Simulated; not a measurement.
Reactions of ClH₆InO₂Si₂, SMILES `[SiH3][O][In]([Cl])[O][SiH3]`.

Program: an electronic-structure code. Geometries: PBE0-D4/def2-TZVP. ΔE: electronic, gas phase. CBS: MP2 limit from def2 TZ/QZ plus the TZ coupled-cluster correction, frozen cores. This one scheme is used for every species. Elements past krypton have def2 core potentials. For Ga, In outer-core shells are correlated without core-valence functions, which leaves a few kJ/mol of doubt a bond. Scalar relativity is left out up to krypton. Each species was taken in one conformer, which may not be the lowest.

Task: Order these by ΔE at CCSD(T)/CBS, lowest first. (Estimate.)
A. `[SiH3][O][In]([Cl])[O][SiH3]` + `O[BH][AlH2]` → `[AlH2][BH]O[SiH3]` + `[OH][In]([Cl])[O][SiH3]`
B. `[SiH3][O][In]([Cl])[O][SiH3]` + `C=CS` → `C=CS[SiH3]` + `[OH][In]([Cl])[O][SiH3]`
C. `[SiH3][O][In]([Cl])[O][SiH3]` + `CC(Cl)Cl` → `[SiH3]CC(Cl)Cl` + `[OH][In]([Cl])[O][SiH3]`
D. `[SiH3][O][In]([Cl])[O][SiH3]` + `O[SiH3]` → `[SiH3][O][In]([O][SiH3])[O][SiH3]` + HCl
E. `[SiH3][O][In]([Cl])[O][SiH3]` + `[NH2][Ga]([Cl])[Cl]` → `[NH2][In]([Cl])[O][SiH3]` + `[SiH3][O][Ga]([Cl])[Cl]`
F. `[SiH3][O][In]([Cl])[O][SiH3]` + HCl → `[SiH3][O][In]([Cl])[Cl]` + `O[SiH3]`

Result: F (-66.8 kJ/mol), E (+3.6 kJ/mol), A (+20.0 kJ/mol), B (+45.7 kJ/mol), D (+67.8 kJ/mol), C (+110.8 kJ/mol).

Largest T1 diagnostic: 0.015, for `[OH][In]([Cl])[O][SiH3]`.

Wall-clock times of runs on species here: PBE0-D4/def2-TZVP vibrational analysis (13 runs), 1.5 s to 4.5 min each. They ran on 2 to 4 threads of various AMD EPYC, Arm Neoverse and Intel Xeon processors (where recorded), plus one NVIDIA H100 GPU for one of the runs. Some shared hosts and GPUs; development build.
